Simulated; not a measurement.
Correlation energies from several functionals, in hartree. Species: Si3+ [Ne] 3s1; He [He]; He+ 1s1; Mn [Ar] 3d5 4s2; Cl2+ [Ne] 3s2 3p3. All-electron calculation, non-relativistic Kohn-Sham, exchange-only B88, spin-polarised, spherical densities, point nucleus. Program: a radial shooting solver on a logarithmic mesh with Libxc functionals. Every spin shell is full or empty, so the densities are truly spherical. Functionals are evaluated on that one density, not self-consistently.

functional,Si3+,He,He+,Mn,Cl2+
PW92,-0.90808,-0.11165,-0.029382,-2.0501,-1.1949
PZ,-0.90504,-0.11147,-0.029505,-2.0393,-1.1888
Chachiyo,-0.89245,-0.10861,-0.029157,-2.0098,-1.1709
LYP,-0.45504,-0.043671,0,-1.0830,-0.60577
P86,-0.45254,-0.042806,0.0024152,-1.1893,-0.63057
AM05,-0.81943,-0.097083,-0.025662,-1.8775,-1.0832
TPSS,-0.40146,-0.042183,0,-1.0441,-0.55929
Tao-Mo,-0.36226,-0.028485,0,-0.98008,-0.50713

Run times: 5 timed runs behind this took 0.06 to 0.16 s of wall time each (median 0.11 s), on one thread (processor not recorded).
